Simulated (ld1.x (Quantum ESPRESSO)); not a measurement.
## PBEsol ultrasoft dataset for Mn (Z = 25), scalar-relativistic all-electron reference.

Input for ld1.x (Quantum ESPRESSO) 7.5:

```
&input
   title='Mn', zed=25., rel=1, dft='PBESOL', iswitch=3,
   config='[Ar] 3d5 4s0.5 4p0',
   nld=3, rlderiv=2.30, eminld=-3.0, emaxld=5.0, deld=0.02
 /
 &inputp
   pseudotype=3, tm=.true., lloc=-2, rcloc=1.80,
   nlcc=.false.,
   which_augfun='PSQ', rmatch_augfun=1.05,
   file_pseudopw='Mn.UPF', file_wfcaegen='ae.wfc', file_wfcncgen='nc.wfc', file_beta='beta', file_chi='chi', file_wfcusgen='us.wfc'
 /
6
4S  1  0   0.50   0.00  1.65  1.90  0.0
4S  1  0   0.00  -0.80  1.65  1.90  0.0
4P  2  1   0.00   0.00  1.60  2.10  0.0
4P  2  1   0.00   3.00  1.60  2.10  0.0
3D  3  2   5.00   0.00  1.00  1.30  0.0
3D  3  2   0.00  -1.05  1.00  1.30  0.0
 &test
   configts(1)='3d5 4s0.5 4p0'
 /
```

Command:

```bash
ld1.x < Mn.in > Mn.out
```

Output (shortened: banner, matrices, multipoles, cross overlaps and the repeated all-electron block are left out):

```
[... start of the log left out ...]
     Computing logarithmic derivative in   2.31034
       Zero norm: self consistency problem; state:  2 (l=  0, j=0.0)
       Zero norm: self consistency problem; state:  2 (l=  0, j=0.0)

       Warning: n=3, l=2 expected 0 nodes, found 1
       Setting wfc to zero for this iteration
       (This warning will only be printed once per wavefunction)

       Zero norm: self consistency problem; state:  2 (l=  0, j=0.0)
       Zero norm: self consistency problem; state:  2 (l=  0, j=0.0)
       Zero norm: self consistency problem; state:  2 (l=  0, j=0.0)
       Zero norm: self consistency problem; state:  2 (l=  0, j=0.0)
       Zero norm: self consistency problem; state:  2 (l=  0, j=0.0)
       Zero norm: self consistency problem; state:  2 (l=  0, j=0.0)
       Zero norm: self consistency problem; state:  2 (l=  0, j=0.0)
       Zero norm: self consistency problem; state:  2 (l=  0, j=0.0)
       Zero norm: self consistency problem; state:  2 (l=  0, j=0.0)
       Zero norm: self consistency problem; state:  2 (l=  0, j=0.0)
       Zero norm: self consistency problem; state:  2 (l=  0, j=0.0)
       Zero norm: self consistency problem; state:  2 (l=  0, j=0.0)
       Zero norm: self consistency problem; state:  2 (l=  0, j=0.0)
       Zero norm: self consistency problem; state:  2 (l=  0, j=0.0)
       Zero norm: self consistency problem; state:  2 (l=  0, j=0.0)
       Zero norm: self consistency problem; state:  2 (l=  0, j=0.0)
       Zero norm: self consistency problem; state:  2 (l=  0, j=0.0)
       Zero norm: self consistency problem; state:  2 (l=  0, j=0.0)
       Zero norm: self consistency problem; state:  2 (l=  0, j=0.0)
       Zero norm: self consistency problem; state:  2 (l=  0, j=0.0)
       Zero norm: self consistency problem; state:  2 (l=  0, j=0.0)

 %%%%%%%%%%%%%%%%%%%%%%%%%%%%%%%%%%%%%%%%%%%%%%%%%%%%%%%%%%%%%%%%%%%%%%%%%%%%%%
     Error in routine run_pseudo (1):
     Errors in PS-KS equation
 %%%%%%%%%%%%%%%%%%%%%%%%%%%%%%%%%%%%%%%%%%%%%%%%%%%%%%%%%%%%%%%%%%%%%%%%%%%%%%

     stopping ...
```

The run stopped because the pseudo-atom solver did not find the valence states with the expected number of nodes, which is the usual sign of a ghost state.

The run took about 0.59 s on one core of a shared server CPU.
